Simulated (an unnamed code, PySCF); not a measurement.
Cl$_{2}$Te, singlet, geometry from GFN2-xTB (all electrons, no relativity). Base run: PySCF with CASSCF(2,2)/STO-3G.

PySCF was given this input:
```python
from pyscf import gto, scf, mcscf
import numpy

mol = gto.Mole()
mol.atom = '''
    Te    0.018952   -0.015321    0.614084
    Cl    1.078357    1.356778   -0.940097
    Cl   -1.136327   -1.309916   -0.938279
'''
mol.basis = 'sto-3g'
mol.charge = 0
mol.spin = 0
mol.verbose = 4
mol.build()

mf = scf.RHF(mol)
mf.kernel()
mc = mcscf.CASSCF(mf, 2, 2)
mc.fix_spin_(ss=0.0)
mc.kernel()
occ = numpy.linalg.eigvalsh(mc.fcisolver.make_rdm1(mc.ci, mc.ncas, mc.nelecas))[::-1]
ss = mc.fcisolver.spin_square(mc.ci, mc.ncas, mc.nelecas)[0]
print('natural occupations', occ.round(4), ' <S^2>', round(ss, 4))
```

Programs used: unnamed code, PySCF; a row that names a program was run with it.

The base run was repeated with changes; each row names its change, and settings that it needs were set with it.

| change | ΔE vs base (kcal/mol) | natural occupations | <S^2> of the state | outcome |
|---|---|---|---|---|
| base | 0.000 | 1.99 0.01 | 0.00 | converged |
| active space = 2 electrons, 3 orbitals | -8.29 | 1.96 0.04 0.00 | 0.00 | converged |
| solver = newton | - | - | - | not converged |
| active space = 6 electrons, 5 orbitals | … | … | 0.00 | converged |
| code = unnamed; correction = SC-NEVPT2, all electrons | -19.32 | - | - | converged |
| active space = 6 electrons, 4 orbitals | … | … | 0.00 | converged |
| conv_tol = 1e-5 | 0.004 | 1.99 0.01 | 0.00 | converged |
| state_average = 2 states | 0.201 | - | - | converged |
| correction = SC-NEVPT2 | -15.73 | 1.99 0.01 | 0.00 | converged |
| code = unnamed | -8.25 | - | - | converged |
| start = MP2 natural orbitals | … | … | 0.00 | converged |

**Question.** Fill in the missing entries.

**Answer.** 
- active space = 6 electrons, 5 orbitals, ΔE vs base (kcal/mol): -20.09
- active space = 6 electrons, 5 orbitals, natural occupations: 1.99 1.97 1.96 0.05 0.04
- active space = 6 electrons, 4 orbitals, ΔE vs base (kcal/mol): -9.69
- active space = 6 electrons, 4 orbitals, natural occupations: 2.00 2.00 1.96 0.04
- start = MP2 natural orbitals, ΔE vs base (kcal/mol): -3.43
- start = MP2 natural orbitals, natural occupations: 1.98 0.02

Active orbitals are taken around the Fermi level unless the row says otherwise; CASSCF can end in different local minima, and two programs can end on different orbitals. State-averaged rows give the lowest state.
